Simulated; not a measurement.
`C=CCC=O` + `[F][GaH2]` → `O=[CH][GaH][F]` + `C=CC`  (formal exchange of groups at a C–C bond)

Calculated with an electronic-structure code (gas phase, PBE0-D4/def2-TZVP geometries, no zero-point term in ΔE). CBS: MP2 limit from def2 TZ/QZ plus the TZ coupled-cluster correction, frozen cores. Functionals use def2-TZVPP. HSE06 is defined as in plane-wave codes. For Ga outer-core shells are correlated without core-valence functions, which leaves a few kJ/mol of doubt a bond. Scalar relativity is left out up to krypton. One conformer a species, not always the lowest.

```tsv
level	ΔE (kJ/mol)
r2SCAN-D4	14.4
BHLYP-D4	16.3
HSE06	14.0
MP2/CBS(def2)	15.5
```

(1) What does CCSD(T)/CBS give? (Best estimate.)

Largest T1 diagnostic among the species: 0.016.

Answers

(1) The program gave: +13.2 kJ/mol. The listed levels differ from it by 1.2, 3.1, 0.8, 2.3 kJ/mol.

Leaving LDA and LC-ωPBE aside and taking each functional with its dispersion term where it has one, the values, not all of them listed here, spread over 18.5 kJ/mol, from BLYP-D4 to B97M-V. LDA lies +15.0 kJ/mol from PBE without D4. From BLYP to BHLYP (50 % exact exchange), in def2-TZVPP and without D4, ΔE moves by +15.8 kJ/mol. In def2-TZVPP, CCSD(T) changes the Hartree–Fock value by −7.6 kJ/mol (the triples alone add −0.8 kJ/mol) and MP2 changes it by −5.4 kJ/mol.

CCSD(T)/CBS has its own doubt, a few kJ/mol and more with outer-core shells, so smaller differences from it don't rank the levels.

Wall times of runs on species here (4 to 11 atoms): BLYP-D4/def2-TZVPP single point (4 runs), 0.85 to 2.3 s each; BHLYP-D4/def2-TZVPP single point (4 runs), 1.1 to 3 s each; B97M-V/def2-TZVPP single point (4 runs), 2.9 to 11 s each; PBE0-D4/def2-TZVP vibrational analysis (4 runs), 27 to 84 s each. They ran on 2 to 4 threads of Arm Neoverse V1 or Intel Xeon 6975P-C (where recorded). Some hosts were shared, so the times are rough. The program was a development build.
